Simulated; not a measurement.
All-electron atom: Np18+ in [Xe] 4f14 5d7.

Calculated with a radial shooting solver on a logarithmic mesh with Libxc functionals: scalar-relativistic Kohn-Sham, PBEsol, spin-polarised, spherical densities, finite nucleus; open shells are filled with parallel spins first (spin-orbit coupling, left out, can overturn this in heavy ions); Fermi nuclear charge, rms radius 5.7436 fm.

Energy parts (hartree):
part                       energy
total                 -28638.1439
kinetic                33799.0240
electron-nucleus      -71601.6471
Hartree                 9624.8852
exchange-correlation    -460.4060

Orbitals (lengths in bohr, moments of r in powers of bohr; r(max) is where P^2 peaks; r(90%) holds 90 % of the orbital's charge):
1s up: occ. 1; eigenvalue (hartree) -4386.094; r(max) 0.007975; r(90%) 0.0249; <1/r> 124.9
1s down: occ. 1; eigenvalue (hartree) -4386.094; r(max) 0.007975; r(90%) 0.0249; <1/r> 124.9
2s up: occ. 1; eigenvalue (hartree) -834.5085; r(max) 0.04753; r(90%) 0.0882; <1/r> 29.46
2s down: occ. 1; eigenvalue (hartree) -834.4808; r(max) 0.04753; r(90%) 0.0882; <1/r> 29.46
2p up: occ. 3; eigenvalue (hartree) -693.6169; r(max) 0.04071; r(90%) 0.0862; <1/r> 24.49
2p down: occ. 3; eigenvalue (hartree) -693.5928; r(max) 0.04071; r(90%) 0.0862; <1/r> 24.49
3s up: occ. 1; eigenvalue (hartree) -221.3628; r(max) 0.1346; r(90%) 0.214; <1/r> 10.86
3s down: occ. 1; eigenvalue (hartree) -221.3494; r(max) 0.1346; r(90%) 0.214; <1/r> 10.86
3p up: occ. 3; eigenvalue (hartree) -182.3277; r(max) 0.1376; r(90%) 0.224; <1/r> 9.460
3p down: occ. 3; eigenvalue (hartree) -182.3133; r(max) 0.1376; r(90%) 0.224; <1/r> 9.460
3d up: occ. 5; eigenvalue (hartree) -148.9068; r(max) 0.1125; r(90%) 0.211; <1/r> 8.767
3d down: occ. 5; eigenvalue (hartree) -148.8852; r(max) 0.1125; r(90%) 0.211; <1/r> 8.767
4s up: occ. 1; eigenvalue (hartree) -66.43637; r(max) 0.2992; r(90%) 0.449; <1/r> 4.752
4s down: occ. 1; eigenvalue (hartree) -66.41046; r(max) 0.2992; r(90%) 0.449; <1/r> 4.751
4p up: occ. 3; eigenvalue (hartree) -53.65055; r(max) 0.3201; r(90%) 0.489; <1/r> 4.174
4p down: occ. 3; eigenvalue (hartree) -53.62575; r(max) 0.3201; r(90%) 0.489; <1/r> 4.173
4d up: occ. 5; eigenvalue (hartree) -40.95266; r(max) 0.3228; r(90%) 0.518; <1/r> 3.775
4d down: occ. 5; eigenvalue (hartree) -40.92346; r(max) 0.3228; r(90%) 0.518; <1/r> 3.775
4f up: occ. 7; eigenvalue (hartree) -27.58244; r(max) 0.2791; r(90%) 0.532; <1/r> 3.440
4f down: occ. 7; eigenvalue (hartree) -27.55105; r(max) 0.2791; r(90%) 0.531; <1/r> 3.442
5s up: occ. 1; eigenvalue (hartree) -24.47588; r(max) 0.6149; r(90%) 0.897; <1/r> 2.200
5s down: occ. 1; eigenvalue (hartree) -24.35464; r(max) 0.6138; r(90%) 0.895; <1/r> 2.206
5p up: occ. 3; eigenvalue (hartree) -20.31355; r(max) 0.6783; r(90%) 0.997; <1/r> 1.930
5p down: occ. 3; eigenvalue (hartree) -20.17605; r(max) 0.6772; r(90%) 0.996; <1/r> 1.934
5d up: occ. 5; eigenvalue (hartree) -15.86342; r(max) 0.7492; r(90%) 1.13; <1/r> 1.681
5d down: occ. 2; eigenvalue (hartree) -15.72019; r(max) 0.7482; r(90%) 1.13; <1/r> 1.681

The highest occupied level is 5d down at -427.77 eV. The electron density at the nucleus is 7.454e+06 e/bohr^3 (large components only). Summed over all electrons, <r^2> = 13.97 bohr^2, which gives a Langevin (diamagnetic) susceptibility term of -11.1 x 10^-6 cm^3/mol. Spin moment in Bohr magnetons: 3. For comparison, the ionisation energy in NIST's Atomic Spectra Database is 438 eV (theoretical). In exact Kohn-Sham theory the highest level is minus the ionisation energy; the functional's error, spin-orbit coupling or QED terms that a run lacks, the filling of open shells and the uncertainty of a tabulated value can all part the two. The spin density at the nucleus is -63.06 e/bohr^3 (1s -2.34, 2s -15.67, 3s 0.89, 4s 12.58, 5s -58.52).

Cost: the calculation behind this took 0.26 s on one thread (processor not recorded).
